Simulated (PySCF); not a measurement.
Someone meant to run B3LYP/aug-cc-pVDZ in PySCF on CH3Mg (SMILES [CH3][Mg+]), charge +1, singlet, geometry from GFN2-xTB (such geometries of metal compounds can be far from the true shape).

PySCF was given this input:
```python
from pyscf import gto, scf, dft

mol = gto.M(
    atom='''
Mg   -0.663407   -0.396687   -0.525373
C     0.810213    0.484470    0.641634
H     1.311169   -0.330676    1.183385
H     0.298250    1.181201    1.320879
H     1.490185    1.002896   -0.049588
''',
    basis='aug-cc-pvdz',
    spin=0,
    verbose=4,
)

mf = dft.RKS(mol)
mf.xc = 'b3lyp'
mf.kernel()
```

Output, abridged:

```
Traceback (most recent call last):
  File "input.py", line 3, in <module>
  File "site-packages/pyscf/gto/mole.py", line 119, in M
  File "site-packages/pyscf/gto/mole.py", line 2604, in build
  File "site-packages/pyscf/gto/mole.py", line 2392, in nelec
RuntimeError: Electron number 21 and spin 0 are not consistent
Note mol.spin = 2S = Nalpha - Nbeta, not 2S+1
```

Q: Why isn't this the intended calculation, and what should change?

A: The charge was left out. The program stops before any SCF cycle: `RuntimeError: Electron number 21 and spin 0 are not consistent`. Mend: charge=1.
```diff
     basis='aug-cc-pvdz',
+    charge=1,
     spin=0,
```
The mended run converges to -239.72603 Eh.
